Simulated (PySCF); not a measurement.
Geometry (Å), X unknown:
```
atom      x      y      z
  X1  -1.02  -1.03   0.05
  N2   1.27  -0.73   0.02
  C3   1.59   0.64  -0.38
  C4   0.63   1.62   0.28
  N5  -0.75   1.26  -0.03
  H6   1.61  -0.95   0.96
  H7   1.67  -1.43  -0.60
  H8   2.63   0.93  -0.15
  H9   1.48   0.70  -1.48
 H10   0.75   1.56   1.37
 H11   0.89   2.65  -0.02
 H12  -1.03   1.55  -0.97
 H13  -1.43   1.67   0.60
 C14  -3.07  -0.77   0.12
 N15  -4.17  -0.40   0.16
 C16  -0.71  -3.08   0.07
 N17  -0.35  -4.19   0.07
```

Total charge 0, multiplicity 2, PBE0-D3(BJ)/def2-SVP geometry.

g tensor, PBE0, dyall-v2z on X and pcH-1 elsewhere, two-component X2C with screened spin–orbit coupling, gas phase (PySCF). g = 2.018, 2.028, 2.099.

Q: What is X, and roughly how large is its isotropic hyperfine coupling?

A: X is silver (Ag); A(iso) of 107Ag at X1 is 112 MHz. The species is `N#[C][Ag]1([C]#N)<-[NH2]CC[NH2]->1`, C$_{4}$H$_{8}$AgN$_{4}$.

The PySCF run behind this (17 atoms in its input) took 24 min (wall time) on one thread of Arm Neoverse V1, with a peak memory of 2.2 GiB. The host was shared with other jobs, which can slow a run.
